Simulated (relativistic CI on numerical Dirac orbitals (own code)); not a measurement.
Method of calculation: Dirac-Coulomb-Breit CI, KLI orbitals optimised for each configuration, model QED, unscaled Slater integrals (own radial code, finite nucleus).

Configuration list (outside the closed core [Ar] 3d10): 4s2.4p6.4d9, 4s2.4p6.4d8.4f, 4s2.4p5.4d10, 4s2.4p5.4d9.4f, 4s.4p6.4d10, 4s.4p6.4d9.4f, 4s2.4p6.4d8.5s, 4s2.4p6.4d7.4f.5s, 4s2.4p6.4d8.5p, 4s2.4p5.4d9.5s, 4s2.4p6.4d8.5f, 4s2.4p6.4d7.5s.5p, 4p6.4d10.4f, 4s2.4p5.4d9.5d, 4s.4p6.4d9.5s, 4s2.4p6.4d8.6p, 4p6.4d10.5p, 4p6.4d9.4f2, 4p6.4d8.4f3, 4p5.4d10.4f2, 4p5.4d9.4f3, 4p6.4d8.4f2.5s, 4p6.4d10.5s, 4p5.4d10.4f.5s, 4p6.4d9.5s2, 4p6.4d8.4f.5s2, 4p5.4d10.5s2, 4p5.4d9.4f.5s2. Double excitations out of closed p, d and f shells are left out; levels of such configurations are missing from the list, as are those of other unlisted configurations, and high levels can miss mixing partners. These lack a partner that the ground configuration has and come out too high: 4s2.4p6.4d8.5p, 4s2.4p5.4d9.5s, 4s2.4p6.4d8.5f, 4s2.4p5.4d9.5d, 4s2.4p6.4d8.6p.

At this charge energies of transitions that change n are usually good to better than 1 %, and those within a shell (Δn = 0) to a few per cent.

Outline of the computed level scheme of No LVIII. Lowest level of each configuration: 4s2.4p6.4d9 2D_5/2 at 0.000 eV; 4s2.4p6.4d8.4f 2F°_5/2 at 326.858 eV; 4s2.4p5.4d10 2P°_3/2 at 394.497 eV.

Some strong electric-dipole decays among the lowest 45 levels: 4s2.4p6.4d8.4f 2F°_5/2 → 4s2.4p6.4d9 2D_5/2 (9.9e+11 s⁻¹); 4s2.4p6.4d8.4f 2F°_7/2 → 4s2.4p6.4d9 2D_5/2 (9.4e+11 s⁻¹); 4s2.4p5.4d10 2P°_3/2 → 4s2.4p6.4d9 2D_5/2 (6.8e+11 s⁻¹); 4s2.4p6.4d8.4f 2D°_3/2 → 4s2.4p6.4d9 2D_5/2 (8.0e+10 s⁻¹); 4s2.4p6.4d8.4f 2P°_3/2 → 4s2.4p6.4d9 2D_5/2 (2.9e+10 s⁻¹); 4s2.4p6.4d8.4f 2F°_7/2 → 4s2.4p6.4d9 2D_5/2 (2.3e+10 s⁻¹); 4s2.4p6.4d8.4f 2F°_7/2 → 4s2.4p6.4d9 2D_5/2 (2.2e+10 s⁻¹); 4s2.4p5.4d10 2P°_3/2 → 4s2.4p6.4d9 2D_3/2 (2.2e+10 s⁻¹).

LS names give the leading component of a level, which can be under half, so a name can repeat, a term be missing and a line seem to break the LS rules.

Time and hardware: the run behind this took 8.6 s (wall time) on one thread of Intel Xeon Platinum 8488C (Sapphire Rapids). The host was shared with other jobs, which can slow a run.
